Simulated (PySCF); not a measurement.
Isomers of C2H2BrF. The calculation used PySCF, PBE0-D3(BJ)/def2-SVP geometry optimisation, gas phase. Energies are electronic, without zero-point or thermal terms, for one conformer each. No frequencies were run at this level. Point groups hold within 0.08 Å.

Task: Order them by energy at this level, lowest first, and give relative energies in kJ/mol.
A. `F/C=C/Br`
B. 1,1-bromofluoroethene (`C=C(Br)F`)

Result: B (0.0), A (6.7).

Neighbours about 10 kJ/mol apart or less (C=C(F)Br and F/C=C/Br) can change places with a better method, another conformer or zero-point energy.

```tsv
SMILES	E (Eh)	E rel (kJ/mol)	dipole (D)	point group	A, B, C (MHz)
C=C(F)Br	-2750.44818	0.0	1.17	Cs	10726, 3112, 2412
F/C=C/Br	-2750.44565	6.7	0.24	Cs	53035, 1662, 1611
```

Task: How do the relative energies change in single points at PBE0/pcSseg-1 (no added dispersion term) on the same geometries?

Result: 
```csv
SMILES,PBE0-D3(BJ)/def2-SVP (kJ/mol),PBE0/pcSseg-1 (kJ/mol),shift
C=C(F)Br,0.0,0.0,0.0
F/C=C/Br,6.7,5.8,-0.9
```

Each column counts from its own lowest isomer. The order is unchanged; the largest shift is 0.9 kJ/mol.

Wall times with 6 atoms in the input: PBE0/pcSseg-1 NMR shielding (2 runs), 5.5 to 6.8 s each; PBE0-D3(BJ)/def2-SVP geometry optimisation (2 runs), 14 to 15 s each. They ran on one thread of Arm Neoverse V2 (where recorded). The times give a sense of scale, and aren't a controlled comparison. Some hosts were shared, so the times are rough.
